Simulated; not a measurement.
Cf2+, 96 electrons, occupied as [Rn] 5f10.

All-electron calculation, Dirac Kohn-Sham, PBE, spin-unpolarised, spherical densities, point nucleus; open shells are shared between the two j in proportion to 2j + 1. Program: a radial shooting solver on a logarithmic mesh with Libxc functionals.

Energy parts (eV):
| part | energy |
|---|---|
| total | -900927.47 |
| kinetic | 1150909.15 |
| electron-nucleus | -2368636.83 |
| Hartree | 331481.57 |
| exchange-correlation | -14681.36 |

Orbitals (lengths in bohr, moments of r in powers of bohr; <r^-3> diverges for s and p1/2; r(max) is where P^2 peaks; r(90%) holds 90 % of the orbital's charge):
| orbital | occ. | eigenvalue (eV) | r(90%) | r(max) | <r^-3> |
|---|---|---|---|---|---|
| 1s1/2 | 2 | -135468.0 | 0.0231 | 0.007182 | - |
| 2s1/2 | 2 | -25935.35 | 0.0813 | 0.04389 | - |
| 2p1/2 | 2 | -25044.94 | 0.0700 | 0.03074 | - |
| 2p3/2 | 4 | -19771.58 | 0.0848 | 0.04050 | 44570 |
| 3s1/2 | 2 | -6685.691 | 0.197 | 0.1244 | - |
| 3p1/2 | 2 | -6283.551 | 0.190 | 0.1147 | - |
| 3p3/2 | 4 | -5048.152 | 0.217 | 0.1340 | 11370 |
| 3d3/2 | 4 | -4433.011 | 0.193 | 0.1025 | 2036 |
| 3d5/2 | 6 | -4192.433 | 0.201 | 0.1075 | 1506 |
| 4s1/2 | 2 | -1774.232 | 0.413 | 0.2760 | - |
| 4p1/2 | 2 | -1590.207 | 0.414 | 0.2716 | - |
| 4p3/2 | 4 | -1257.961 | 0.467 | 0.3081 | 3107 |
| 4d3/2 | 4 | -971.9429 | 0.471 | 0.2949 | 529.6 |
| 4d5/2 | 6 | -912.4209 | 0.486 | 0.3050 | 380.3 |
| 4f5/2 | 6 | -535.6198 | 0.482 | 0.2557 | 97.57 |
| 4f7/2 | 8 | -519.3083 | 0.489 | 0.2600 | 90.50 |
| 5s1/2 | 2 | -414.4871 | 0.831 | 0.5642 | - |
| 5p1/2 | 2 | -339.8686 | 0.866 | 0.5771 | - |
| 5p3/2 | 4 | -255.5000 | 0.980 | 0.6505 | 784.4 |
| 5d3/2 | 4 | -147.4878 | 1.10 | 0.6916 | 113.7 |
| 5d5/2 | 6 | -134.9769 | 1.14 | 0.7148 | 80.09 |
| 6s1/2 | 2 | -70.3003 | 1.86 | 1.189 | - |
| 6p1/2 | 2 | -48.4563 | 2.10 | 1.292 | - |
| 6p3/2 | 4 | -35.4454 | 2.50 | 1.507 | 112.2 |
| 5f5/2 | 4.28571 | -19.0594 | 1.88 | 0.8637 | 10.32 |
| 5f7/2 | 5.71429 | -17.4324 | 1.97 | 0.8822 | 9.196 |

The highest occupied level is 5f7/2 at -17.432 eV. For comparison, the ionisation energy in NIST's Atomic Spectra Database is 22.4 eV (semi-empirical). In exact Kohn-Sham theory the highest level is minus the ionisation energy, but local and semilocal functionals leave it too shallow, through self-interaction and a potential that decays too fast; potentials with the right tail come closer. Summed over all electrons, <r^2> = 54.18 bohr^2, which gives a Langevin (diamagnetic) susceptibility term of -42.9 x 10^-6 cm^3/mol. The density falls to 0.001 e/bohr^3 at r = 3.60 bohr.

Beside tabulated values, note that spin-unpolarised runs miss the spin-polarisation part of the exchange energy of open shells.

Timing: the calculation behind this needed 0.29 s of wall time on one thread (processor not recorded).
